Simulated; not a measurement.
Ionisation ladder of tin, from Sn3+ to Sn6+. Each ion is in the ground configuration listed by NIST, and IE = E(next ion) - E(this ion). Calculated with a radial shooting solver on a logarithmic mesh with Libxc functionals: scalar-relativistic Kohn-Sham, SCAN, spin-unpolarised, spherical densities, finite nucleus; meta-GGA in the generalised Kohn-Sham scheme; Fermi nuclear charge, rms radius 4.6519 fm.

[
 {"species": "Sn3+", "configuration": "[Kr] 4d10 5s1", "E (hartree)": "-6176.38852", "IE, Delta-SCF (eV)": "40.512", "-e(HOMO) (eV)": "35.734", "HOMO": "5s", "<r> HOMO (bohr)": "2.12", "IE, NIST (eV)": "40.74", "kind": "exp.", "error (eV)": "-0.228"},
 {"species": "Sn4+", "configuration": "[Kr] 4d10", "E (hartree)": "-6174.89972", "IE, Delta-SCF (eV)": "77.535", "-e(HOMO) (eV)": "68.195", "HOMO": "4d", "<r> HOMO (bohr)": "1.07", "IE, NIST (eV)": "77.03", "kind": "exp.", "error (eV)": "+0.505"},
 {"species": "Sn5+", "configuration": "[Kr] 4d9", "E (hartree)": "-6172.05038", "IE, Delta-SCF (eV)": "96.928", "-e(HOMO) (eV)": "87.082", "HOMO": "4d", "<r> HOMO (bohr)": "1.03", "IE, NIST (eV)": "94", "kind": "theory", "error (eV)": "+2.928"},
 {"species": "Sn6+", "configuration": "[Kr] 4d8", "E (hartree)": "-6168.48835", "IE, Delta-SCF (eV)": "117.28", "-e(HOMO) (eV)": "106.98", "HOMO": "4d", "<r> HOMO (bohr)": "1.00", "IE, NIST (eV)": "113", "kind": "theory", "error (eV)": "+4.4"}
]

Reference values: NIST Atomic Spectra Database (exp. = measured, semi-emp. = semi-empirical, theory = theoretical value adopted there). The ionisation energy per charge of the ion left behind rises most, in proportion, at Sn4+ ([Kr] 4d10), from 10.128 to 15.507 eV. Spin polarisation and multiplet splitting are left out, so open shells lie too high by an amount that depends on their filling. Spin-orbit splitting is averaged out at the scalar-relativistic level.

Beside tabulated values, note that spin-unpolarised runs miss the spin-polarisation part of the exchange energy of open shells.

Run times: 5 timed runs behind this took 0.11 to 0.13 s of wall time each (median 0.12 s), on one thread (processor not recorded).
